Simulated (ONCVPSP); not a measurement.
# Pa: one change to an ONCV potential, before and after

| Property | Result |
| --- | --- |
| Element | Pa (Z = 91) |
| Generator | ONCVPSP 4.0.1 |
| Type | optimised norm-conserving Vanderbilt (ONCV) |
| Functional | PBE |
| Relativity | scalar-relativistic |
| Frozen core | [Xe] 4f14 5d10 |
| Valence charge | 13 |
| Reference configuration | 5f2 6s2 6p6 6d1 (charge +2) |
| Partial waves | 6s: rc 2.65 bohr, ncon 3, nbas 6, qcut 4.9 1/bohr, 2 projectors, debl 3.1 Ha; 6p: rc 2.65 bohr, ncon 3, nbas 7, qcut 5.5 1/bohr, 2 projectors, debl 3.6 Ha; 6d: rc 3.70 bohr, ncon 4, nbas 9, qcut 3.5 1/bohr, 1 projector; 5f: rc 1.30 bohr, ncon 4, nbas 7, qcut 7.3 1/bohr, 2 projectors, debl 1.5 Ha |
| Local potential | polynomial inside 1.05 bohr (lpopt 5, dvloc0 -1 Ha) |
| Core correction | Teter function, fcfact 5, rcfact 1.35 |

In the s channel the program set the typed energies aside and used -2.151, 0.050 Ha.

All-electron outer shells of the reference configuration (PBE, scalar-relativistic, ld1.x):

| shell | level (eV) | outermost node (bohr) | outermost maximum (bohr) |
| --- | --- | --- | --- |
| 6s | -58.54 | 0.80 | 1.39 |
| 6p | -35.20 | 0.91 | 1.65 |
| 5f | -15.08 | 0.45 | 1.11 |
| 6d | -14.00 | 1.10 | 2.34 |

Change: d: rc 5.22.

Cutoffs: the cutoffs (Ha) at which the residual kinetic energy of the hardest occupied pseudo-wave falls to 1 and 0.1 mHa per electron; they do not see the model core or the augmentation charge, which bear on the density cutoff. Errors are all-electron minus pseudo energies relative to the spin-unpolarised reference configuration.

Predict the effect on cutoff, ghosts and configuration errors.

The potential gets neither clearly harder nor softer (113 Ha and 130 Ha → 113 Ha and 130 Ha); both files keep a bound ghost (d, p, s); of the 4 tests that both files solve, the error grows in 2 and shrinks in 2 by more than 15 % and 0.3 meV (median size 9.8 → 10.6 meV).

```tsv
quantity	base	changed
cutoff, loose	113 Ha	113 Ha
cutoff, tight	130 Ha	130 Ha
loose cutoff by channel	s 7.5 Ha, p 8.4 Ha, d 4.3 Ha, f 113 Ha	s 7.5 Ha, p 8.4 Ha, d 3.5 Ha, f 113 Ha
bound ghosts	s, p, d	s, p, d
GHOST(+) flags under 300 eV	s at 77.4 eV	s at 77.4 eV
error for 5f2 6s2 6p6 6d1 7s2, meV [ΔE -18.41 eV]	+11	-15
error for 5f2 6s2 6p6 6d1 7s1, meV [ΔE -11.82 eV]	+8.1	+0.5
error for 5f2 6s2 6p6 6d0, meV [ΔE 17.89 eV]	-6.0	+82
error for 5f2 6s2 6p6 6d1.5 7s1.5, meV [ΔE -17.50 eV]	+13	+6.6
s: phases at 2.69 bohr within 0.05 rad from the reference energy up to (Ha; the scan ends near 5)	2.2	2.2
p: phases at 2.69 bohr within 0.05 rad from the reference energy up to (Ha; the scan ends near 5)	4.3	4.3
f: phases at 1.32 bohr within 0.05 rad from the reference energy up to (Ha; the scan ends near 5)	to the end of the scan	to the end of the scan
rms error of d²Exc/dni dnj with the model core, mHa	1.91	2.01
```

 A true bound ghost makes a file unfit for plane-wave use even where its test errors are small: the radial tests pick states by their node count and pass the ghost by.

Of two timed runs behind this, the shorter needed 5.3 s of wall time and the longer 5.6 s, on one thread (processor not recorded).
